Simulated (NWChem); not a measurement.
# CH₇AlO; SMILES of its parts CO.[AlH3]

```xyz
10

Al    -0.0739    -1.2883    -0.0598
H     -0.7107    -1.1303    -1.5268
H      1.3775    -1.9624     0.0289
H     -1.0994    -1.4309     1.1586
C     -0.3389     1.7178     0.0134
O      0.5630     0.6075     0.2351
H      0.1299     2.6402     0.3652
H     -1.2263     1.5026     0.6082
H     -0.6080     1.7915    -1.0441
H      1.4065     0.7568    -0.2236
```
Atoms are numbered in this order, from 1.

All runs: NWChem. Structure relaxed at the B3LYP/6-31G* (spherical d) level. Static field.

For level Hartree-Fock/def2-SVPD:

```
Property                          Value
--------------------------------  -----
isotropic polarisability (bohr³)   48.6
anisotropy (bohr³)                  5.3
```

How do the values read with level LDA (Slater exchange, VWN5)/def2-SVPD instead?


| Quantity | Value |
|---|---|
| isotropic polarisability (bohr³) | 57.4 |
| anisotropy (bohr³) | 7.5 |
